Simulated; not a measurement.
C$_{3}$H$_{7}$AlO$_{2}$, SMILES `O/C=C(/O)[CH2][AlH2]`. Total charge 0; spin multiplicity 1.

```json
{"atom": "O1", "x (Å)": "-2.0330", "y (Å)": "-0.2009", "z (Å)": "0.0438"}
{"atom": "C2", "x (Å)": "-1.0318", "y (Å)": "0.7510", "z (Å)": "0.0499"}
{"atom": "C3", "x (Å)": "0.1327", "y (Å)": "0.4414", "z (Å)": "0.7168"}
{"atom": "O4", "x (Å)": "0.9380", "y (Å)": "1.4762", "z (Å)": "1.0231"}
{"atom": "C5", "x (Å)": "0.6355", "y (Å)": "-0.9215", "z (Å)": "0.7616"}
{"atom": "Al6", "x (Å)": "0.5401", "y (Å)": "-0.5094", "z (Å)": "-1.2328"}
{"atom": "H7", "x (Å)": "-2.3945", "y (Å)": "-0.2808", "z (Å)": "-0.8434"}
{"atom": "H8", "x (Å)": "-1.3081", "y (Å)": "1.7905", "z (Å)": "-0.0994"}
{"atom": "H9", "x (Å)": "1.8265", "y (Å)": "1.1461", "z (Å)": "1.1913"}
{"atom": "H10", "x (Å)": "-0.1224", "y (Å)": "-1.6654", "z (Å)": "0.9912"}
{"atom": "H11", "x (Å)": "1.5558", "y (Å)": "-1.0610", "z (Å)": "1.3208"}
{"atom": "H12", "x (Å)": "1.7711", "y (Å)": "0.3210", "z (Å)": "-1.7915"}
{"atom": "H13", "x (Å)": "-0.5100", "y (Å)": "-1.2872", "z (Å)": "-2.1314"}
```

Problem. List the harmonic frequencies (cm⁻¹, unscaled) at PBE0-D4/def2-TZVP. (Best estimate.)

Solution. The calculation gave: 130, 176, 230, 268, 287, 372, 383, 467, 477, 519, 555, 586, 706, 712, 756, 809, 905, 930, 1045, 1139, 1230, 1237, 1352, 1397, 1461, 1643, 1909, 1919, 3135, 3176, 3214, 3843, 3847.

Problem. Is this a minimum?

Solution. Yes, all 33 modes are real.

Problem. Give the ideal-gas thermochemistry at 298.15 K and 1 bar (rigid rotor, harmonic oscillator; point group C1, symmetry number 1).

Solution. Zero-point energy 244.1 kJ/mol; H(298) − E = 267.2 kJ/mol; entropy 351.3 J/(mol·K), of which translation 166.5, rotation 113.4, vibration 71.4; G(298) − E = 162.5 kJ/mol.

Problem. Rotational constants (cm⁻¹)?

Solution. 0.1132, 0.1001, 0.07092.

Wall-clock times of runs on this molecule (13 atoms): PBE0-D4/def2-TZVP relaxation, 42 s; PBE0-D4/def2-TZVP vibrational analysis, 3.9 min. They ran on 4 threads of Arm Neoverse V2 (where recorded). Some hosts were shared, so the times are rough. The program was a development build.
